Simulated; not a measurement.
C3H11FSi2, SMILES CC(C)[SiH2][SiH2]F.

The structure is a stationary point at B3LYP-D3(BJ)/def2-SVP. The structure was generated by enumeration, and PubChem lists no compound with its InChIKey, so it may never have been made. The values are those of a single conformer.

Two levels are set side by side: PBE/def2-SVPD and PBE0/def2-SVPD. Energy differences of separate SCF runs at the same geometry; the states with an electron removed or added have multiplicity 2 and 2. Differences are taken from unrounded values.

```json
[
 {"quantity": "vertical ionisation energy (eV)", "PBE0": "9.68"},
 {"quantity": "vertical singlet–triplet gap (eV)", "PBE0": "5.27"}
]
```

Q: What does PBE give, and how far is it from PBE0? (The exact figures need the calculation; the answer reports its results.)

A: 
```tsv
quantity	PBE	PBE minus PBE0
vertical ionisation energy (eV)	9.34	-0.35
vertical singlet–triplet gap (eV)	4.93	-0.34
```
